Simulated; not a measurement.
The numbers below are computed, except where a source is named.
Lv-, 117 electrons, occupied as [Rn] 5f14 6d10 7s2 7p5. Code: a radial shooting solver on a logarithmic mesh with Libxc functionals. Model: scalar-relativistic Kohn-Sham, r2SCAN, spin-unpolarised, spherical densities, finite nucleus; meta-GGA in the generalised Kohn-Sham scheme; Fermi nuclear charge, rms radius 6.12 fm (estimated from 0.836 A^(1/3) + 0.57 fm); hard spherical wall at 3 bohr.

Unscreened Slater integrals over Kohn-Sham orbitals (hartree). Empty in this configuration: 6f.

integral      value
F0(7p,7p)   0.47466
F2(7p,7p)   0.27517
F0(7p,7s)   0.49167
G1(7p,7s)   0.28940
F0(7p,6d)   0.52576
F2(7p,6d)   0.24401
G1(7p,6d)   0.11184
G3(7p,6d)   0.10273
F0(7p,6p)   0.55860
F2(7p,6p)   0.20378
G0(7p,6p)  0.040553
G2(7p,6p)  0.059360
F0(7p,6f)   0.48433
F2(7p,6f)   0.27677
G2(7p,6f)   0.22244
G4(7p,6f)   0.17254
F0(7s,7s)   0.51589
F0(7s,6d)   0.55960
G2(7s,6d)   0.20420
F0(7s,6p)   0.59642
G1(7s,6p)  0.087904
F0(7s,6f)   0.50694
G3(7s,6f)   0.23900
F0(6d,6d)   0.64184
F2(6d,6d)   0.35010
F4(6d,6d)   0.23814
F0(6d,6p)   0.71626
F2(6d,6p)   0.36283
G1(6d,6p)   0.41495
G3(6d,6p)   0.26274
F0(6d,6f)   0.54695
F2(6d,6f)   0.28067
F4(6d,6f)   0.18336
G1(6d,6f)   0.30822
G3(6d,6f)   0.19839
G5(6d,6f)   0.14437
F0(6p,6p)   0.84268
F2(6p,6p)   0.46128
F0(6p,6f)   0.57840
F2(6p,6f)   0.22972
G2(6p,6f)   0.12418
G4(6p,6f)  0.087305
F0(6f,6f)   0.49919
F2(6f,6f)   0.29667
F4(6f,6f)   0.21005
F6(6f,6f)   0.16081

Derived for the open shells (J is the average intra-shell exchange parameter used in DFT+U). 7p: J = F2/5 = 0.05503 hartree.

Timing: the run behind this took 0.15 s on one thread (processor not recorded).
